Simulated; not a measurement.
All-electron atom: La III in [Kr] 4d10 5s1.5 5p6 5d1 6s0.5 (fractional occupations, a model configuration).

Method: Dirac Kohn-Sham, PBE, spin-unpolarised, spherical densities, finite nucleus; open shells fill j = l - 1/2 first; Fermi nuclear charge, rms radius 4.855 fm; computed with a radial shooting solver on a logarithmic mesh with Libxc functionals.

Energy parts (Ry):
part                       energy
total                 -16991.6128
kinetic                18182.2127
electron-nucleus      -41274.4070
Hartree                 6507.4125
exchange-correlation    -406.8311

Orbitals (lengths in bohr, moments of r in powers of bohr):
| orbital | occ. | eigenvalue (Ry) | <r^4> | small-component weight |
|---|---|---|---|---|
| 1s1/2 | 2 | -2846.737 | 1.918e-06 | 4.44e-02 |
| 2s1/2 | 2 | -453.9958 | 0.0003178 | 9.62e-03 |
| 2p1/2 | 2 | -428.2481 | 0.0002005 | 9.65e-03 |
| 2p3/2 | 4 | -397.8840 | 0.0002480 | 9.09e-03 |
| 3s1/2 | 2 | -98.03880 | 0.01308 | 2.93e-03 |
| 3p1/2 | 2 | -87.18054 | 0.01223 | 2.87e-03 |
| 3p3/2 | 4 | -81.26236 | 0.01437 | 2.71e-03 |
| 3d3/2 | 4 | -62.23962 | 0.01114 | 2.59e-03 |
| 3d5/2 | 6 | -60.97354 | 0.01171 | 2.55e-03 |
| 4s1/2 | 2 | -20.73674 | 0.3388 | 8.96e-04 |
| 4p1/2 | 2 | -16.73990 | 0.4000 | 8.31e-04 |
| 4p3/2 | 4 | -15.48013 | 0.4671 | 7.82e-04 |
| 4d3/2 | 4 | -8.92520 | 0.7337 | 6.41e-04 |
| 4d5/2 | 6 | -8.70618 | 0.7710 | 6.28e-04 |
| 5s1/2 | 1.5 | -3.96193 | 10.34 | 2.04e-04 |
| 5p1/2 | 2 | -2.85862 | 16.55 | 1.65e-04 |
| 5p3/2 | 4 | -2.66570 | 19.52 | 1.53e-04 |
| 5d3/2 | 1 | -1.20034 | 81.90 | 8.14e-05 |
| 5d5/2 | 0 | -1.18060 | 86.26 | 7.94e-05 |
| 6s1/2 | 0.5 | -1.05616 | 323.0 | 4.21e-05 |
| 6p1/2 | 0 | -0.80251 | 601.9 | 3.15e-05 |
| 6p3/2 | 0 | -0.77225 | 682.4 | 2.98e-05 |

The highest occupied level is 6s1/2 at -14.370 eV. The configuration is held as typed, so some empty levels lie below it. The electron density at the nucleus is 3.516e+05 e/bohr^3. Summed over all electrons, <r^2> = 52.37 bohr^2, which gives a Langevin (diamagnetic) susceptibility term of -41.5 x 10^-6 cm^3/mol. The density falls to 0.001 e/bohr^3 at r = 4.27 bohr.

The run behind this took 0.2 s on one thread (processor not recorded).
